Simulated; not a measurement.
The numbers below are computed, except where a source is named.
All-electron atom: He+ in 5p1 (not the ground configuration). Level of theory: non-relativistic Kohn-Sham, SCAN, spin-polarised, spherical densities, point nucleus; open shells are filled with parallel spins first; meta-GGA in the generalised Kohn-Sham scheme (a radial shooting solver on a logarithmic mesh with Libxc functionals).

Normalised radial functions P(r) = r R(r), r in bohr:

| r | 5p up |
|---|---|
| 0.04627 | 0.0007 |
| 0.06686 | 0.0014 |
| 0.0966 | 0.0029 |
| 0.1385 | 0.0057 |
| 0.2 | 0.0111 |
| 0.289 | 0.0211 |
| 0.4143 | 0.0378 |
| 0.5986 | 0.0642 |
| 0.8648 | 0.0977 |
| 1.25 | 0.1229 |
| 1.791 | 0.1042 |
| 2.588 | 0.0041 |
| 3.739 | -0.1346 |
| 5.359 | -0.1216 |
| 7.743 | 0.1236 |
| 11.19 | 0.1576 |
| 16.16 | -0.2132 |
| 23.17 | -0.2482 |
| 33.47 | -0.0275 |
| 48.37 | -0.0003 |

5p up: eigenvalue -1.834 eV, 3 radial nodes at r = 2.62, 6.56, 13.3 bohr, <r> = 18.0 bohr, 90 % of the charge inside 24.8 bohr.

The run behind this took 0.05 s (wall time) on one thread (processor not recorded).
